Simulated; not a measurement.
The helium ion He+, configuration 1s1 (the NIST ground configuration). All-electron calculation, non-relativistic Kohn-Sham, PBE, spin-polarised, spherical densities, point nucleus; open shells are filled with parallel spins first. Program: a radial shooting solver on a logarithmic mesh with Libxc functionals.

Radial electron density D(r) = 4 pi r^2 rho(r):

r (bohr),D(r) (e/bohr)
0.03394,0.03269
0.03951,0.04331
0.046,0.05718
0.05355,0.07514
0.06234,0.09826
0.07258,0.1277
0.08449,0.1649
0.09836,0.2112
0.1145,0.2680
0.1333,0.3365
0.1552,0.4171
0.1807,0.5095
0.2103,0.6119
0.2448,0.7205
0.285,0.8291
0.3318,0.9291
0.3863,1.010
0.4497,1.058
0.5236,1.065
0.6095,1.021
0.7096,0.9270
0.826,0.7894
0.9616,0.6248
1.119,0.4548
1.303,0.3008
1.517,0.1783
1.766,0.09313
2.056,0.04191
2.394,0.01582
2.787,0.004866

D(r) has 1 maximum, at r = 0.495 bohr.

Time and hardware: the calculation behind this took 0.04 s on one thread (processor not recorded).
